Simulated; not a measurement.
rhodium atom (Rh), quartet (core potentials on Rh).

Here is a job for the program.
Input:
```yaml
crystal:
  periodic: [false, false, false]
  atoms:
    - {symbol: Rh, position_ang: [0.00000000, 0.00000000, 0.00000000]}
basis:
  gaussian:
    orbitals: def2-TZVP
hamiltonian:
  xc: pbe
magnetization: {spin_polarized: true, initial_magnetization: 3}
```

**Question.** What does this run give for the total energy, <S^2>, number of basis functions?

**Answer.** 
total energy: -110.5018 Eh
<S^2>: 3.750
number of basis functions: 40
